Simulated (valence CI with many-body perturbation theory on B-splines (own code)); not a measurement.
Values are calculated unless marked as measured or tabulated.
**Ladder of approximations for Fr⁵⁵⁺**

Level of theory: configuration interaction combined with many-body perturbation theory (CI+MBPT): four valence electrons over a frozen Dirac-Fock core [Ar] 3d10, a basis of 11 s, 11 p, 9 d, 7 f, 5 g, 2 h, 1 i functions for each j, with the one-electron correlation potential Σ1 (screened to all orders), the two-electron term Σ2, the three-electron term Σ3, Breit, model QED; selected single and double excitations, second order for the rest (own B-spline code, finite nucleus).

The last digits are not significant, and no measured levels were compared; by estimate large intervals hold to a few tenths of a per cent, small ones and those within an open d or f shell to about a per cent.

Each rung adds one term. CI alone is the Dirac-Coulomb CI over the frozen core; QED comes last and gives the full result, which names the levels. Energies are above (4s^2 4p1/2^2) J=0 on the same rung, in Ry.

Levels are named by their leading jj configuration (3d3/2^4 stands for four electrons in 3d with j = 3/2), which in mixed levels can hold well under half, so a name can repeat and another be missing. Letters in brackets count levels of one name in rising energy.

```
                     Level  CI alone       Σ1       Σ2       Σ3    Breit      QED    Full
    (4s^2 4p1/2 4p3/2) J=1    16.598  +0.0300  +0.0229  +0.0014  -0.1866  +0.0127  16.478
    (4s^2 4p1/2 4p3/2) J=2    17.004  +0.0301  +0.0177  +0.0006  -0.1928  +0.0127  16.872
    (4s 4p1/2^2 4p3/2) J=2    26.321  +0.0179  +0.0256  +0.0032  -0.0474  -0.1628  26.158
    (4s 4p1/2^2 4p3/2) J=1    27.717  +0.0177  -0.0220  +0.0016  -0.0491  -0.1581  27.507
    (4s^2 4p1/2 4d3/2) J=2    31.388  +0.0063  +0.0084  +0.0031  -0.2283  -0.0284  31.149
    (4s^2 4p1/2 4d3/2) J=1    33.229  +0.0075  -0.0783  -0.0006  -0.2149  -0.0348  32.907
        (4s^2 4p3/2^2) J=2    33.904  +0.0600  +0.0385  +0.0011  -0.3733  +0.0243  33.655
        (4s^2 4p3/2^2) J=0    34.761  +0.0601  +0.0273  -0.0005  -0.3656  +0.0243  34.507
    (4s^2 4p1/2 4d5/2) J=2    35.872  +0.0187  -0.0378  +0.0018  -0.2864  -0.0223  35.546
    (4s^2 4p1/2 4d5/2) J=3    35.957  +0.0186  -0.0260  +0.0014  -0.2988  -0.0201  35.632
    (4s 4p1/2^2 4d3/2) J=1    41.216  -0.0057  +0.0049  +0.0044  -0.0729  -0.2049  40.941
    (4s 4p1/2^2 4d3/2) J=2    41.584  -0.0054  +0.0013  +0.0035  -0.0795  -0.2046  41.299
(4s 4p1/2 4p3/2^2) J=2 [a]    42.546  +0.0472  +0.0548  +0.0040  -0.2289  -0.1490  42.274
    (4s 4p1/2 4p3/2^2) J=3    43.405  +0.0476  +0.0389  +0.0032  -0.2435  -0.1480  43.103
    (4s 4p1/2 4p3/2^2) J=0    43.916  +0.0474  +0.0392  +0.0022  -0.2265  -0.1464  43.632
(4s 4p1/2 4p3/2^2) J=1 [a]    44.667  +0.0477  +0.0015  +0.0017  -0.2337  -0.1471  44.338
(4s 4p1/2 4p3/2^2) J=2 [b]    44.829  +0.0473  -0.0112  +0.0020  -0.2440  -0.1426  44.480
(4s 4p1/2 4p3/2^2) J=1 [b]    44.977  +0.0481  -0.0331  +0.0013  -0.2278  -0.1507  44.615
    (4s 4p1/2^2 4d5/2) J=3    45.459  +0.0066  -0.0259  +0.0042  -0.1521  -0.1943  45.098
    (4s 4p1/2^2 4d5/2) J=2    46.209  +0.0065  -0.0382  +0.0014  -0.1425  -0.1973  45.839
    (4s^2 4p3/2 4d3/2) J=2    49.555  +0.0375  -0.0461  +0.0012  -0.3991  -0.0262  49.122
    (4s^2 4p3/2 4d3/2) J=3    49.713  +0.0368  -0.0288  +0.0009  -0.4162  -0.0173  49.288
    (4s^2 4p3/2 4d3/2) J=1    49.723  +0.0372  -0.0392  +0.0014  -0.4030  -0.0216  49.298
    (4s^2 4p3/2 4d3/2) J=0    49.718  +0.0372  -0.0366  +0.0015  -0.3950  -0.0217  49.303
    (4s^2 4p1/2 4f5/2) J=3    51.794  +0.0146  -0.0251  -0.0039  -0.3353  -0.0302  51.414
    (4s^2 4p3/2 4d5/2) J=4    52.099  +0.0482  +0.0259  +0.0036  -0.4815  -0.0072  51.688
    (4s^2 4p1/2 4f5/2) J=2    52.356  +0.0146  -0.0312  -0.0066  -0.3260  -0.0301  51.977
    (4s^2 4p3/2 4d5/2) J=2    52.587  +0.0487  +0.0012  +0.0029  -0.4734  -0.0104  52.156
    (4s^2 4p1/2 4f7/2) J=3    53.231  +0.0231  -0.0369  -0.0061  -0.3677  -0.0273  52.816
    (4s^2 4p1/2 4f7/2) J=4    53.253  +0.0233  -0.0262  -0.0062  -0.3824  -0.0254  52.836
    (4s^2 4p3/2 4d5/2) J=3    53.812  +0.0480  -0.0588  -0.0008  -0.4746  -0.0096  53.316
```

The middle columns are the shifts that each term adds.

Question: How does the ionisation energy move along the ladder, and which term matters most?

Answer: CI alone 3561.8, + Σ1 3563.9, + Σ2 3564.3, + Σ3 3564.2, + Breit 3558.7, + QED 3558.5 eV. The largest step is Breit, -5.5 eV. NIST lists 3556 ± 5 eV (theoretical).

Timing: the run behind this needed 3.3 min on one thread of Arm Neoverse V1. The host was shared with other jobs.
